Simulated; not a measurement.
Isoelectronic series with 11 electrons, all held in the configuration [Ne] 3s1, which need not be the ground one along the series. Calculated with a radial shooting solver on a logarithmic mesh with Libxc functionals: Dirac Kohn-Sham, PBE, spin-unpolarised, spherical densities, point nucleus. Total energies (hartree) and orbital eigenvalues (eV):

ion     E (hartree)      3s1/2      2p3/2      2p1/2
K8+      -580.13298  -165.8330  -444.2737  -447.2497
Co16+   -1267.36630  -530.1393  -1300.586  -1315.917
Br24+   -2230.62486  -1096.526  -2595.006  -2644.337
Tc32+   -3479.76430  -1871.748  -4329.807  -4452.889
Sb40+   -5028.35624  -2865.762  -6508.725  -6770.814
Pr48+    -6894.5791  -4092.170  -9136.712  -9638.105
Ho56+    -9102.6017  -5569.185  -12219.91  -13108.74
Re64+   -11684.7410  -7321.194  -15765.63  -17255.81
Bi72+   -14684.9454  -9381.274  -19782.39  -22179.85
Pa80+   -18164.7170  -11795.42  -24279.84  -28022.97
Es88+   -22213.9225  -14630.16  -29268.60  -34994.72
Bh96+   -26972.5594  -17987.71  -34759.90  -43423.91
Mc104+  -32681.2429  -22040.35  -40764.45  -53878.24

Timing: 13 timed runs behind this needed 0.06 to 0.07 s of wall time each (median 0.06 s), on one thread (processor not recorded).
